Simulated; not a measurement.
All-electron atom: Rg in [Rn] 5f14 6d10 7s1 (a chosen configuration; the ground configuration is not known). All-electron calculation, scalar-relativistic Kohn-Sham, r2SCAN, spin-polarised, spherical densities, finite nucleus; open shells are filled with parallel spins first (spin-orbit coupling, left out, can overturn this in heavy ions); meta-GGA in the generalised Kohn-Sham scheme; Fermi nuclear charge, rms radius 6.05 fm (estimated from 0.836 A^(1/3) + 0.57 fm). Program: a radial shooting solver on a logarithmic mesh with Libxc functionals.

Radial electron density D(r) = 4 pi r^2 rho(r):

| r (bohr) | D(r) (e/bohr) | spin D(r) |
|---|---|---|
| 0.002518 | 136.5 | 0.00434 |
| 0.002932 | 148.5 | 0.00443 |
| 0.00344 | 159.6 | 0.00435 |
| 0.004005 | 167.8 | 0.00408 |
| 0.0047 | 173.3 | 0.00356 |
| 0.005471 | 174.7 | 0.00285 |
| 0.006421 | 172.3 | 0.00193 |
| 0.007475 | 166.5 | 0.000992 |
| 0.008772 | 158.3 | 0.000150 |
| 0.01021 | 150.8 | -0.000270 |
| 0.01198 | 146.2 | -0.0000346 |
| 0.01395 | 148.2 | 0.00101 |
| 0.01637 | 159.0 | 0.00294 |
| 0.01906 | 177.2 | 0.00514 |
| 0.02237 | 201.0 | 0.00698 |
| 0.02604 | 221.2 | 0.00721 |
| 0.03056 | 232.0 | 0.00502 |
| 0.03557 | 227.5 | 0.000879 |
| 0.04174 | 209.8 | -0.00374 |
| 0.0486 | 190.9 | -0.00553 |
| 0.05703 | 183.2 | -0.00249 |
| 0.06639 | 194.7 | 0.00382 |
| 0.07791 | 218.1 | 0.00872 |
| 0.0907 | 231.1 | 0.00712 |
| 0.1064 | 218.3 | 0.00108 |
| 0.1239 | 186.5 | 0.000182 |
| 0.1454 | 159.2 | 0.00947 |
| 0.1693 | 159.2 | 0.0175 |
| 0.1986 | 175.8 | 0.00888 |
| 0.2313 | 176.6 | -0.00760 |
| 0.2714 | 145.3 | -0.000862 |
| 0.3159 | 102.9 | 0.0330 |
| 0.3708 | 75.24 | 0.0468 |
| 0.4316 | 71.78 | 0.00522 |
| 0.5065 | 74.41 | -0.0352 |
| 0.5897 | 67.91 | 0.00963 |
| 0.692 | 52.70 | 0.107 |
| 0.8056 | 38.63 | 0.120 |
| 0.9453 | 28.48 | 0.00753 |
| 1.101 | 22.11 | -0.102 |
| 1.291 | 16.77 | -0.0625 |
| 1.503 | 12.33 | 0.143 |
| 1.764 | 8.465 | 0.408 |
| 2.054 | 5.644 | 0.561 |
| 2.41 | 3.474 | 0.556 |
| 2.806 | 2.029 | 0.433 |
| 3.293 | 1.031 | 0.266 |
| 3.834 | 0.4763 | 0.136 |
| 4.499 | 0.1795 | 0.0536 |
| 5.237 | 0.05948 | 0.0176 |
| 6.146 | 0.01505 | 0.00414 |
| 7.155 | 0.003256 | 0.000782 |
| 8.396 | 0.0004990 | 0.0000927 |

D(r) has 5 maxima, at r = 0.00538, 0.0315, 0.0914, 0.217, 0.498 bohr, and minima at 0.0124, 0.0561, 0.156, 0.411 bohr, inside which lie 1.77, 10.53, 30.22, 62.72 electrons.

Time and hardware: the calculation behind this took 0.31 s on one thread (processor not recorded).
